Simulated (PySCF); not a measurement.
## Telling isomers of C₄H₆FNO apart by NMR

PySCF calculation with NMR shieldings at PBE0/pcSseg-1/GIAO, spin–spin couplings from B3LYP/pcJ-1 (spin–dipole term left out of most H,H and C,H couplings) and coordinates at the GFN2-xTB level; fast rotation and ring inversion assumed for equivalent nuclei, one computed conformer, gas phase, relativity neglected.

Referencing at the same level of theory: TMS for 1H (31.72 ppm), 13C (186.93 ppm). Multiplet labels drop J under 1 Hz and among equivalent protons, and merge close values. Unscaled 3J(H,H) run several per cent high. Splittings of carbon signals by F and P are missing where no couplings were computed. Where no couplings were computed, multiplicities follow the n + 1 count of equivalent neighbours, and m marks all less simple cases (inequivalent or close neighbours, rings, F or P nearby). One-bond C–F couplings are unscaled and too large by tens of Hz. Acid and N–H amide carbonyl carbons lie up to 10 ppm further downfield in solution (hydrogen bonding). Shifts are as computed. Against solution values, carbons near 30 ppm lie about +3 ppm off and those near 130 ppm about +5 ppm. Of 1211 compounds with measured shifts, 218 miss one by over three times the rms of a fit or turn the order of signals round; such compounds aren't used in these exercises. OH and NH positions are gas-phase values without hydrogen bonding to other molecules.

(1) Tabulate the signals of `CC(=O)N/C=C/F`, `CO[C@@](C)(F)C#N` and their relative energies.

(2) What is the quickest way to tell CC(=O)N/C=C/F from CO[C@@](C)(F)C#N?

Answers

(1) 
| SMILES | carbon types | δC | δH | E rel. (kcal/mol) |
| --- | --- | --- | --- | --- |
| CC(=O)N/C=C/F | 1×C 2×CH 1×CH3 | 166.0, 146.8, 119.9, 24.2 | 7.61 (m, 1H), 7.09 (m, 1H), 5.55 (br, 1H), 1.97 (s, 3H) | 0.0 |
| CO[C@@](C)(F)C#N | 2×C 2×CH3 | 118.5, 109.1, 55.5, 30.7 | 3.90 (d, 3H), 1.86 (d, 3H) | 14.5 |

Energies are electronic energies at PBE0/pcSseg-1 on these geometries, without zero-point or thermal terms, each for the one conformer computed, which needn't be the lowest.

(2) Both give the same number of carbon signals, but DEPT or the intensities differ. The first has a β carbon of an enol-ether or enamine type C=C (CH) at 146.8 ppm, the second a fully substituted sp3 carbon bonded to F and O, α to a nitrile (C) at 109.1 ppm. Their most deshielded carbons lie at 166.0 and 118.5 ppm. In the proton spectra the most deshielded non-exchanging signals are 7.61 (m, 1H) and 3.90 (d, J = 1.9 Hz, 3H).

Wall-clock times with 13 atoms in the input: PBE0/pcSseg-1 NMR shielding (2 runs), 12 to 15 s each; B3LYP/pcJ-1 indirect spin-spin coupling, 92 s. They ran on one thread of Intel Xeon 6975P-C (where recorded). The times give a sense of scale, and aren't a controlled comparison. Some hosts were shared with other jobs, which can slow a run.
